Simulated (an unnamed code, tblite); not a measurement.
Removing and adding an electron: LaCp2F(THF) (C14H18FLaO). The state is a singlet with charge 0. Geometry: PBE-D4/def2-SVP. The unnamed code, gas phase; energy differences of separate SCF runs; the oxidised species was run as a doublet alone; the reduced species was run as a doublet alone.

| atom | x (Å) | y (Å) | z (Å) |
| --- | --- | --- | --- |
| La1 | -0.6418 | 0.9363 | 0.6593 |
| C2 | -3.2624 | 1.5372 | -0.2387 |
| C3 | -3.4603 | 0.8761 | 1.0135 |
| C4 | -3.1160 | -0.4935 | 0.8470 |
| C5 | -2.7122 | -0.6838 | -0.5111 |
| C6 | -2.8133 | 0.5675 | -1.1831 |
| H7 | -3.4712 | 2.5950 | -0.4513 |
| H8 | -3.8215 | 1.3405 | 1.9416 |
| H9 | -3.1677 | -1.2692 | 1.6232 |
| H10 | -2.4253 | -1.6410 | -0.9687 |
| H11 | -2.5948 | 0.7548 | -2.2433 |
| C12 | 0.6486 | 3.3631 | -0.0329 |
| C13 | 0.0320 | 2.9348 | -1.2483 |
| C14 | 0.7356 | 1.7880 | -1.7172 |
| C15 | 1.7879 | 1.5102 | -0.7919 |
| C16 | 1.7380 | 2.4862 | 0.2451 |
| H17 | 0.3579 | 4.2371 | 0.5676 |
| H18 | -0.8186 | 3.4182 | -1.7480 |
| H19 | 0.5277 | 1.2420 | -2.6486 |
| H20 | 2.5392 | 0.7133 | -0.8893 |
| H21 | 2.4177 | 2.5564 | 1.1053 |
| F22 | -0.2355 | 0.9807 | 2.8126 |
| O23 | 0.5656 | -1.3230 | 0.5105 |
| C24 | 1.6112 | -1.6196 | 1.4837 |
| C25 | 2.2871 | -2.8806 | 0.9534 |
| C26 | 2.1656 | -2.6933 | -0.5672 |
| C27 | 0.7679 | -2.0917 | -0.7035 |
| H28 | 1.1338 | -1.7292 | 2.4770 |
| H29 | 2.3133 | -0.7563 | 1.5243 |
| H30 | 3.3339 | -2.9751 | 1.3022 |
| H31 | 1.7347 | -3.7868 | 1.2804 |
| H32 | 2.9326 | -1.9777 | -0.9321 |
| H33 | 2.2775 | -3.6346 | -1.1397 |
| H34 | 0.6551 | -1.4095 | -1.5716 |
| H35 | -0.0223 | -2.8725 | -0.7600 |

In the def2 sets La takes a core potential; there is no spin–orbit coupling. The xTB rows come from tblite. Single mean-field runs in def2-TZVP are fitted with def2-universal-jkfit. HOMO above LUMO, or a gap near zero within one spin, warns that the state may not be the lowest or that an electron is smeared out.

**Question.** Estimate orbital energies and vertical ionisation energies and electron affinities at: GFN1-xTB; GFN2-xTB; PBE-D4/def2-TZVP; PBE0-D4/def2-TZVP; BHLYP-D4/def2-TZVP.

**Answer.** 
| level | −HOMO (eV) | vertical IE (eV) | −LUMO (eV) | vertical EA (eV) | HOMO–LUMO gap (eV) | IE − EA (eV) | remarks |
| --- | --- | --- | --- | --- | --- | --- | --- |
| GFN1-xTB | 10.12 | 12.31 | 9.83 | 7.05 | 0.29 | 5.25 | – |
| GFN2-xTB | 9.46 | 11.78 | 8.57 | 6.14 | 0.89 | 5.65 | – |
| PBE-D4/def2-TZVP | 5.15 | 7.33 | 1.17 | -0.45 | 3.98 | 7.78 | HOMO above zero (-1 doublet), gap within one spin near zero (+1 doublet) |
| PBE0-D4/def2-TZVP | 6.12 | 7.59 | 0.36 | -0.72 | 5.76 | 8.30 | HOMO above zero (-1 doublet) |
| BHLYP-D4/def2-TZVP | 6.89 | 7.64 | -0.40 | -0.99 | 7.29 | 8.63 | HOMO above zero (-1 doublet) |

Relaxing the oxidised species (PBE-D4/def2-SVP) changes its energy by -0.32 eV at PBE-D4/def2-TZVP, so the adiabatic ionisation energy to this nearest minimum is 7.02 eV. At PBE0-D4/def2-TZVP it is 7.22 eV.     A HOMO above zero means that the electron is unbound at that level or that self-interaction error raises the level; the energy of removing that electron tells which. Raw xTB energy differences between charge states are shifted by several eV; the methods need an empirical correction for them. Sets without diffuse functions give affinities that are too small. A negative affinity means that the extra electron isn't bound; its size then hangs on the basis.

Wall times with 35 atoms in the input: BHLYP-D4/def2-TZVP single point in the unnamed code (3 runs), 9 to 12 s each on one NVIDIA H100 GPU, with 2 threads; PBE-D4/def2-TZVP single point in the unnamed code (4 runs), 5.5 to 15 s each on one NVIDIA H100 GPU, with 2 threads; PBE0-D4/def2-TZVP single point in the unnamed code (3 runs), 6.5 to 15 s each on one NVIDIA H100 GPU, with 2 threads. They ran on 2 threads of AMD EPYC 7R13, plus one NVIDIA H100 GPU. The times give a sense of scale, and aren't a controlled comparison. The hosts and some GPUs were shared, so the times are rough. The unnamed code was a development build.
